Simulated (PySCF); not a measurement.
Ga2(mu-NMe2)2(H)4 (C4H16Ga2N2), SMILES C[N]([GaH2])C.[GaH2][N](C)C (of the two monomers; the molecule is their bridged dimer), neutral, multiplicity 1.

Geometry: r2SCAN-D4/def2-SVP. The isomer is the one that the SMILES or the coordinates give; other isomers of the formula were not compared.

Two levels are set side by side: PBE/def2-SVP (PySCF) and ωB97X/def2-SVP (PySCF). Same geometry, gas phase. Differences are taken from unrounded values.

```tsv
quantity	ωB97X	PBE	PBE minus ωB97X
orbital gap (eV)	11.55	5.32	-6.23
highest occupied level (eV)	-9.49	-5.89	3.60
lowest empty level (eV)	2.05	-0.57	-2.63
dipole moment (D)	0.58	0.58	0.00
mean polarisability (bohr³)	106.6	113.1	6.5
```

Without exact exchange PBE keeps part of each electron's self-repulsion, which lifts occupied levels and narrows the gap. PBE's more diffuse valence density responds more strongly to a field. Differences between two approximate levels are no errors against the true value.

Rough cost on one machine, each run with all the roots and properties that it gave: ωB97X against PBE within a factor of 2.
